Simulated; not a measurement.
The numbers below are computed, except where a source is named.
Es3+, configuration [Rn] 5f9 7d1 (not the ground configuration).

Code: a radial shooting solver on a logarithmic mesh with Libxc functionals. Model: scalar-relativistic Kohn-Sham, SCAN, spin-polarised, spherical densities, finite nucleus; open shells are filled with parallel spins first (spin-orbit coupling, left out, can overturn this in heavy ions); meta-GGA in the generalised Kohn-Sham scheme; Fermi nuclear charge, rms radius 5.85 fm (estimated from 0.836 A^(1/3) + 0.57 fm).

Energy parts (hartree):
total: -33797.0140
kinetic: 41074.7999
electron-nucleus: -86636.0928
Hartree: 12304.3921
exchange-correlation: -540.1131

Orbitals (lengths in bohr, moments of r in powers of bohr; r(90%) holds 90 % of the orbital's charge):
orbital  occ.  eigenvalue (hartree)  r(90%)      <r>   <1/r>
1s up       1             -5114.472  0.0228  0.01220   140.8
1s down     1             -5114.472  0.0228  0.01220   140.8
2s up       1             -986.9493  0.0802  0.05112   33.29
2s down     1             -986.9470  0.0802  0.05112   33.29
2p up       3             -797.1459  0.0799  0.04872   26.56
2p down     3             -797.1439  0.0799  0.04872   26.56
3s up       1             -256.7133   0.194   0.1321   12.18
3s down     1             -256.6896   0.194   0.1321   12.18
3p up       3             -204.7421   0.207   0.1381   10.32
3p down     3             -204.7143   0.207   0.1381   10.32
3d up       5             -164.5053   0.195   0.1263   9.470
3d down     5             -164.4798   0.195   0.1263   9.470
4s up       1             -69.57473   0.406   0.2840   5.330
4s down     1             -69.55479   0.406   0.2840   5.329
4p up       3             -52.60042   0.445   0.3089   4.599
4p down     3             -52.58318   0.445   0.3089   4.599
4d up       5             -37.20252   0.471   0.3196   4.147
4d down     5             -37.18117   0.471   0.3195   4.146
4f up       7             -21.58735   0.476   0.3101   3.804
4f down     7             -21.55305   0.476   0.3101   3.805
5s up       1             -17.15662   0.814   0.5789   2.450
5s down     1             -17.05537   0.813   0.5779   2.457
5p up       3             -11.75675   0.926   0.6537   2.094
5p down     3             -11.63087   0.927   0.6531   2.099
5d up       5              -6.49204    1.09   0.7526   1.768
5d down     5              -6.35485    1.09   0.7538   1.768
5f up       7              -1.67160    1.63    1.045   1.255
5f down     2              -1.53982    1.67    1.060   1.243
6s up       1              -3.56111    1.77    1.251   1.060
6s down     1              -3.51929    1.79    1.259   1.052
6p up       3              -2.25291    2.18    1.531  0.8400
6p down     3              -2.21016    2.20    1.538  0.8379
7d up       1              -0.48636    6.84    4.912  0.2554

The highest occupied level is 7d up at -13.235 eV. The spin density at the nucleus is -42.73 e/bohr^3 (1s 0.10, 2s -6.11, 3s -27.71, 4s 27.78, 5s -97.49, 6s 60.71).

Run time: the run behind this took 0.36 s on one thread (processor not recorded).
